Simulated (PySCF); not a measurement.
## Energy profile

The step: CH₄AlF ([CH3][AlH][F]) + H₂S → CH₄AlFS ([CH3][Al]([F])[SH]) + H₂; bonds formed: H2–H5; dative contacts that become bonds: Al1–S6; bonds broken: Al1–H2, H5–S6 (atoms numbered as in the saddle structure below).

```json
{"atom": "Al1", "x (Å)": "-0.0650", "y (Å)": "-0.4073", "z (Å)": "0.3528"}
{"atom": "H2", "x (Å)": "-1.3903", "y (Å)": "-1.0447", "z (Å)": "-0.4993"}
{"atom": "C3", "x (Å)": "1.5087", "y (Å)": "-0.0482", "z (Å)": "-0.7138"}
{"atom": "F4", "x (Å)": "-0.0423", "y (Å)": "-1.0592", "z (Å)": "1.8767"}
{"atom": "H5", "x (Å)": "-1.7829", "y (Å)": "0.0487", "z (Å)": "-0.2380"}
{"atom": "S6", "x (Å)": "-1.5872", "y (Å)": "1.4582", "z (Å)": "0.4390"}
{"atom": "H7", "x (Å)": "1.2461", "y (Å)": "0.4241", "z (Å)": "-1.6642"}
{"atom": "H8", "x (Å)": "2.0535", "y (Å)": "-0.9689", "z (Å)": "-0.9396"}
{"atom": "H9", "x (Å)": "2.1925", "y (Å)": "0.6204", "z (Å)": "-0.1839"}
{"atom": "H10", "x (Å)": "-2.1330", "y (Å)": "0.9768", "z (Å)": "1.5702"}
```

Electronic energies by CCSD(T) at an estimated basis limit (MP2 extrapolated from triple and quadruple zeta, plus CCSD(T) − MP2 in triple zeta), on PBE0-D4/def2-TZVP structures; CH6AlFS, singlet; no counterpoise correction. Computed with PySCF 2.14 with density fitting (its default auxiliary sets; JK sets also for MP2 and CCSD(T)) (basis: def2-TZVPP and def2-QZVPP); correlated methods freeze the cores. Extrapolation: Hartree–Fock as exp(−7.88 √X), correlation as X^−2.97.

(1) Give the profile in eV, counted from the separated reactants. (An estimate is asked for; the value comes from the calculation.)

The T1 diagnostic stays at or below 0.012.

Results:

(1) By the calculation:
```csv
point,eV
"separated: CH4AlF (linked as [CH3][AlH][F]; Al1, H2, C3, F4, H7, H8, H9; singlet) + H2S (H5, S6, H10; singlet)",0.000
start structure,-0.546
saddle,0.121
end structure,-1.128
"separated: CH4AlFS (linked as [CH3][Al]([F])[SH]; Al1, C3, F4, S6, H7, H8, H9, H10; singlet) + H2 (H2, H5; singlet)",-1.059
```

Exchanges of this kind with a chalcogen hydride build sulfide and selenide films.

For scale, one of the runs: CCSD(T)/def2-TZVPP, 230 basis functions, launched by `OMP_NUM_THREADS=4 python run.py`. Time: 17 min of wall clock on 4 CPU threads of an Intel Xeon; the host was shared. Peak host memory: 3.9 GiB.
